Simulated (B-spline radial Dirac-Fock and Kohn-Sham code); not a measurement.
## Sg¹⁵⁺: K-LL lines in intermediate coupling

System: the Sg¹⁵⁺ ion, configuration [Rn] 5f5 (tabulated as the ground configuration, which this calculation does not bear out).

The run's input, task.json:

```json
{"items": [{
  "Z": 106,
  "q": 15,
  "cfg": [[1, 0, 2], [2, 0, 2], [2, 1, 6], [3, 0, 2], [3, 1, 6], [3, 2, 10], [4, 0, 2], [4, 1, 6], [4, 2, 10], [4, 3, 14], [5, 0, 2], [5, 1, 6], [5, 2, 10], [5, 3, 5], [6, 0, 2], [6, 1, 6]],
  "A": 269,
  "rrms": 5.9666,
  "do": ["binding", "quiet", "double"]
}]}
```

Run with: `python xray_run.py task.json out`

The computed values come from a radial B-spline solver: Dirac-Fock (average of configuration) total-energy differences with a finite nucleus, the Breit interaction including its frequency dependence, and self-energy and vacuum-polarisation corrections. The two-hole levels come from diagonalising the Coulomb interaction among the jj configurations; intensities are independent-particle Coulomb rates. Kinetic energies are from the vacuum level. Correlation and solid-state effects are left out. Open outer shells are spectators and are not coupled to the holes. The rates lack the Breit term, which in heavy atoms raises K-L1L1 and K-L1L2. Labels follow the leading weight; the literature often keeps the label of the LS limit.

| kinetic energy (eV) | J | leading jj holes (weight) | leading LS term (weight) |
| --- | --- | --- | --- |
| 98298.2 | 0 | L1L1 (1.00) | ¹S0 (1.00) |
| 99327.8 | 1 | L1L2 (1.00) | ³P1 (0.66) |
| 99392.6 | 0 | L1L2 (1.00) | ³P0 (1.00) |
| 100215.1 | 0 | L2L2 (1.00) | ³P0 (0.66) |
| 107203.0 | 1 | L1L3 (1.00) | ¹P1 (0.66) |
| 107337.1 | 2 | L1L3 (1.00) | ³P2 (1.00) |
| 108228.1 | 2 | L2L3 (1.00) | ¹D2 (0.67) |
| 108264.3 | 1 | L2L3 (1.00) | ³P1 (1.00) |
| 116091.3 | 0 | L3L3 (1.00) | ¹S0 (0.66) |
| 116169.2 | 2 | L3L3 (1.00) | ³P2 (0.67) |

The intensity is shared as follows: 99327.8 eV 30.4 %, 108228.1 eV 23.6 %, 98298.2 eV 19.7 %, 107203.0 eV 8.4 %, 99392.6 eV 6.6 %, 116169.2 eV 5.5 %, 107337.1 eV 3.1 %, 100215.1 eV 2.1 %, 116091.3 eV 0.4 %, 108264.3 eV 0.3 %.

The strongest line, by its leading LS label ³P1, lies at 99327.8 eV. The mean weight of the leading component is 1.00 in jj and 0.80 in LS coupling, so jj labels describe these levels better.
